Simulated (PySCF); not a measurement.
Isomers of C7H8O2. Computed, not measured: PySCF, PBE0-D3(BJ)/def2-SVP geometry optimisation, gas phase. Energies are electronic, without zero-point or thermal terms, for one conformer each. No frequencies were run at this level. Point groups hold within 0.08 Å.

Problem. Order them by energy at this level, lowest first, and give relative energies in kcal/mol.
A. `[CH3:1][O:2][c:3]1[cH:4][cH:5][c:6]([OH:7])[cH:8][cH:9]1` with C1–O2–C3–C4 180°, C5–C6–O7–H 180° (4-methoxyphenol)
B. `[OH:1][CH2:2][c:3]1[cH:4][cH:5][cH:6][c:7]([OH:8])[cH:9]1` with H–O1–C2–C3 -57°, O1–C2–C3–C4 -27°, C6–C7–O8–H 0° (3-hydroxybenzyl alcohol)
C. `[CH2:1]=[CH:2][C:3]1=[CH:4][C@@H:5]1[O:6][C:7]([CH3:8])=[O:9]` with C1–C2–C3–C4 179°, C4–C5–O6–C7 -150°, C5–O6–C7–C8 -177°
D. `[CH3:1][O:2][C:3](=[O:4])[CH:5]1[CH:6]=[CH:7][CH:8]=[CH:9]1` with C1–O2–C3–O4 -1°, O2–C3–C5–C6 -54°
E. `[CH2:1]=[CH:2]/[CH:3]=[CH:4]/[CH:5]=[CH:6]/[O:7][CH:8]=[O:9]` with C1–C2–C3–C4 180°, C3–C4–C5–C6 180°, C5–C6–O7–C8 180°, C6–O7–C8–O9 0°
F. 2,6-dimethyl-4-pyrone (`Cc1cc(=O)cc(C)o1`)

Solution. B (0.0), F (1.9), A (5.9), D (18.2), E (35.9), C (55.1).

As drawn, the lowest has an aromatic ring and an O–H bond, which the highest lacks; the highest has a three-membered ring, a C=O bond and a C(=O)–O unit, which the lowest lacks. Neighbours under 2.5 kcal/mol apart (OCc1cccc(O)c1 and Cc1cc(=O)cc(C)o1) can change places with a better method, another conformer or zero-point energy.

| SMILES | E (Eh) | E rel (kcal/mol) | dipole (D) | point group | A, B, C (MHz) |
| --- | --- | --- | --- | --- | --- |
| OCc1cccc(O)c1 | -421.22910 | 0.0 | 2.24 | C1 | 3560, 1078, 842.7 |
| Cc1cc(=O)cc(C)o1 | -421.22609 | 1.9 | 4.89 | C2v | 1975, 1778, 946.9 |
| COc1ccc(O)cc1 | -421.21973 | 5.9 | 2.48 | Cs | 4912, 993.8, 831.0 |
| COC(=O)C1C=CC=C1 | -421.20009 | 18.2 | 1.76 | C1 | 4116, 1092, 921.7 |
| C=C/C=C/C=C/OC=O | -421.17186 | 35.9 | 1.43 | Cs | 10914, 450.0, 432.2 |
| C=CC1=C[C@@H]1OC(C)=O | -421.14135 | 55.1 | 1.54 | C1 | 2679, 1228, 926.9 |

Cost: 6 timed runs behind this (PBE0-D3(BJ)/def2-SVP geometry optimisation; inputs of 17 atoms) took 51 s to 5.5 min of wall time each (median 1.9 min), on one thread of Arm Neoverse V2 (where recorded). Some hosts were shared with other jobs, which can slow a run.
